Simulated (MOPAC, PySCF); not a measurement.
C2H8GeO2S2, SMILES `C[O][Ge]([SH])([SH])[O]C`, neutral singlet in the gas phase. 

Cartesian coordinates (Å):
```xyz
15

C      2.4604    -0.1766    -0.2002
O      1.4780    -0.5636     0.7324
Ge    -0.1555     0.0791     0.6092
S     -0.2957     2.2807     0.7954
S     -1.2922    -0.9255     2.2085
O     -0.6765    -0.3112    -1.0315
C     -2.0105    -0.1381    -1.4358
H      2.6081     0.9187    -0.2127
H      3.4106    -0.6471     0.0943
H      2.2077    -0.5052    -1.2229
H     -0.1809     2.2361     2.1409
H     -0.4170    -1.9567     2.2138
H     -2.3282     0.9199    -1.3913
H     -2.0985    -0.4770    -2.4793
H     -2.7098    -0.7335    -0.8208
```
Charge 0, multiplicity 1.

All levels are single points at this geometry (PBE0-D4/def2-SVP); Pople sets use spherical d functions. Orbital energies aren't observables, and empty levels follow the basis.

| level | HOMO (eV) | LUMO (eV) | gap (eV) | dipole (D) | vertical IE, Delta-SCF (eV) |
|---|---|---|---|---|---|
| PBE0-D4/def2-TZVP in PySCF | -7.78 | -0.55 | 7.23 | 0.15 | 9.60 |
| B3LYP/6-31G* in PySCF | -7.39 | -0.74 | 6.65 | 0.36 | – |
| PBE/6-31G* in PySCF | -6.32 | -1.45 | 4.87 | 0.47 | – |
| HF/3-21G in PySCF | -11.02 | 3.11 | 14.14 | 0.99 | – |
| HF/STO-3G in PySCF | -7.50 | 8.68 | 16.17 | 0.30 | – |
| PM7 in MOPAC | -9.24 | -1.62 | 7.62 | 0.51 | – |
